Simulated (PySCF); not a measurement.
C2H7N2, SMILES [NH]CCN, multiplicity 2. Geometry: PBE0-D3(BJ)/def2-SVP. The isomer is the one that the SMILES or the coordinates give; other isomers of the formula were not compared. The values are those of a single conformer.

Computed equilibrium geometry at PBE0-D3(BJ)/def2-SVP (PySCF confirms it by a frequency run) as bond lengths and angles (one conformer of several):
Atoms: N1 C2 C3 N4 H5 H6 H7 H8 H9 H10 H11. Bonds (Å): N1–C2 1.427, N1–H5 1.032, C2–C3 1.526, C2–H6 1.106, C2–H7 1.113, C3–N4 1.448, C3–H8 1.105, C3–H9 1.112, N4–H10 1.019, N4–H11 1.017. Angles (°): C2–N1–H5 106.7, N1–C2–C3 116.2, N1–C2–H6 109.3, N1–C2–H7 108.5, C3–C2–H6 110.0, C3–C2–H7 107.3, H6–C2–H7 104.9, C2–C3–N4 110.5, C2–C3–H8 108.2, C2–C3–H9 108.4, N4–C3–H8 108.5, N4–C3–H9 114.9, H8–C3–H9 106.2, C3–N4–H10 110.2, C3–N4–H11 110.7, H10–N4–H11 106.1.
Charge 0, spin multiplicity 2.
